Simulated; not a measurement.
Es2+, configuration [Hg] 5f(5/2: 6, 7/2: 5) 6p(1/2: 2, 3/2: 3) 7s1 (not the ground configuration).

Calculated with a radial shooting solver on a logarithmic mesh with Libxc functionals: Dirac Kohn-Sham, PBE, spin-unpolarised, spherical densities, finite nucleus; Fermi nuclear charge, rms radius 5.85 fm (estimated from 0.836 A^(1/3) + 0.57 fm).

Energy parts (eV):
| part | energy |
|---|---|
| total | -924321.59 |
| kinetic | 1181280.28 |
| electron-nucleus | -2430157.65 |
| Hartree | 339507.19 |
| exchange-correlation | -14951.41 |

Orbitals (lengths in bohr, moments of r in powers of bohr):
orbital  occ.  eigenvalue (eV)      <r>
1s1/2       2        -138605.5  0.01220
2s1/2       2        -26650.63  0.05032
2p1/2       2        -25803.82  0.04025
2p3/2       4        -20254.79  0.05148
3s1/2       2        -6893.964   0.1315
3p1/2       2        -6498.117   0.1229
3p3/2       4        -5195.161   0.1430
3d3/2       4        -4569.871   0.1227
3d5/2       6        -4317.544   0.1285
4s1/2       2        -1841.243   0.2839
4p1/2       2        -1656.945   0.2809
4p3/2       4        -1304.896   0.3193
4d3/2       4        -1013.032   0.3132
4d5/2       6        -950.1694   0.3243
4f5/2       6        -565.5906   0.3076
4f7/2       8        -548.2457   0.3129
5s1/2       2        -434.2966   0.5789
5p1/2       2        -358.5343   0.5966
5p3/2       4        -268.3305   0.6778
5d3/2       4        -157.2595   0.7432
5d5/2       6        -143.8986   0.7712
6s1/2       2         -76.1188    1.275
6p1/2       2         -53.5591    1.416
6p3/2       3         -39.3359    1.672
5f5/2       6         -23.7782    1.109
5f7/2       5         -21.9567    1.146
7s1/2       1         -17.2027    3.173

The highest occupied level is 7s1/2 at -17.203 eV. Summed over all electrons, <r^2> = 60.02 bohr^2, which gives a Langevin (diamagnetic) susceptibility term of -47.5 x 10^-6 cm^3/mol. The electron density at the nucleus is 1.12e+07 e/bohr^3.

The run behind this needed 0.2 s of wall time on one thread (processor not recorded).
